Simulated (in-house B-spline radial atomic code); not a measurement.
Successive ionisation energies of americium; each step leads to the configuration of the next row (after the last: [Ar] 3d4). Dirac energy differences include first-order Breit, QED and recoil terms. NIST's values go from ground level to ground level; the uncertainty of those that are theory runs from under 0.1 % in few-electron ions to several per cent in heavy many-electron ones. Computed with a radial B-spline atomic code at the basis-set limit: Dirac-Hartree-Fock, average of the configuration, finite nuclei.

```tsv
ion	configuration	ionisation energy (eV)	tabulated value (eV)	tabulated kind	computed minus tabulated (eV)	highest orbital	largest mean radius (bohr)
Am55+	[Kr] 4d4	3360.0	3402	tabulated theory	-42	4d5/2	0.3029
Am56+	[Kr] 4d3	3438.7	3479	tabulated theory	-40	4d5/2	0.30166
Am57+	[Kr] 4d2	3518.1	3563	tabulated theory	-45	4d5/2	0.30042
Am58+	[Kr] 4d1	3598.2	3641	tabulated theory	-43	4d5/2	0.2992
Am59+	[Ar] 3d10 4s2 4p6	4077.6	3956	tabulated theory	122	4p3/2	0.29799
Am60+	[Ar] 3d10 4s2 4p5	4157.2	4033	tabulated theory	124	4p3/2	0.29659
Am61+	[Ar] 3d10 4s2 4p4	4237.3	4115	tabulated theory	122	4p3/2	0.29537
Am62+	[Ar] 3d10 4s2 4p3	4317.9	4191	tabulated theory	127	4p3/2	0.29416
Am63+	[Ar] 3d10 4s2 4p2	4399.0	4642	tabulated theory	-243	4p3/2	0.29296
Am64+	[Ar] 3d10 4s2 4p1	4480.5	4733	tabulated theory	-252	4p3/2	0.29177
Am65+	[Ar] 3d10 4s2	4958.2	4960	tabulated theory	-2	4s1/2	0.27209
Am66+	[Ar] 3d10 4s1	5047.3	5050	tabulated theory	-3	4s1/2	0.27103
Am67+	[Ar] 3d10	?	?	tabulated theory	?	?	?
Am68+	[Ar] 3d9	8313.5	8210	tabulated theory	103	3d5/2	0.14512
Am69+	[Ar] 3d8	8495.0	8390	tabulated theory	105	3d5/2	0.14448
Am70+	[Ar] 3d7	?	?	tabulated theory	?	?	?
Am71+	[Ar] 3d6	?	?	tabulated theory	?	?	?
Am72+	[Ar] 3d5	9049.3	8950	tabulated theory	99	3d5/2	0.14257
```

Task: Fill in the row of Am67+.

Result: ionisation energy (eV): 8133.5; tabulated value (eV): 8040; computed minus tabulated (eV): 94; highest orbital: 3d5/2; largest mean radius (bohr): 0.14577.

Task: Fill in the row of Am70+.

Result: ionisation energy (eV): 8678.2; tabulated value (eV): 8590; computed minus tabulated (eV): 88; highest orbital: 3d5/2; largest mean radius (bohr): 0.14384.

Task: Fill in the row of Am71+.

Result: ionisation energy (eV): 8862.9; tabulated value (eV): 8770; computed minus tabulated (eV): 93; highest orbital: 3d5/2; largest mean radius (bohr): 0.1432.

Task: Where is the largest jump?

Result: From Am66+ to Am67+, by a factor of 1.61 (5047.3 to 8133.5 eV); the highest orbital goes from 4s1/2 to 3d5/2.

Where a p, d or f electron is removed, the computed value is a mean over both j, so part of the spin-orbit splitting enters the gap to the tabulated one, beside averaging over terms, missing correlation and the tabulated value's own uncertainty.

Time and hardware: 19 timed runs behind this needed 0.34 to 1.1 s of wall time each (median 0.7 s), on one thread (processor not recorded).
